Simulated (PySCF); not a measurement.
# Radial density of Ds⁷⁹⁺ (darmstadtium, charge +79)

UHF, [Ar] 3d10 4s2 4p1, 2P determinant. All numbers are calculated (PySCF 2.14, scalar relativity by spin-free X2C-1e, in an uncontracted even-tempered set (17 s from 15 bohr⁻², ratio 2.5; 14 p from 20 bohr⁻², ratio 2.5; 7 d from 36 bohr⁻², ratio 2.5; 4 f from 91 bohr⁻², ratio 2.7; 4 g from 140 bohr⁻², ratio 2.7)).

```tsv
r (bohr)	4πr²ρ (e/bohr)	4πr²(ρα − ρβ)
0.0139	142.7	1.0409
0.0234	201.3	1.4433
0.0393	205.5	0.2319
0.0661	162.4	1.3684
0.111	177.0	1.1130
0.187	47.76	3.8035
0.315	7.317	3.0575
0.529	0.05203	0.0171
```

Densities and radii are taken from the X2C orbitals without a picture-change correction, which distorts them close to the nucleus.

Spin-orbit coupling, absent here, splits the open shell strongly.

Run time: the PySCF run behind this took 20 s of wall time on one thread of AMD EPYC 9R45. The host was shared with other jobs. Work shared with other runs, such as the integrals, isn't counted.
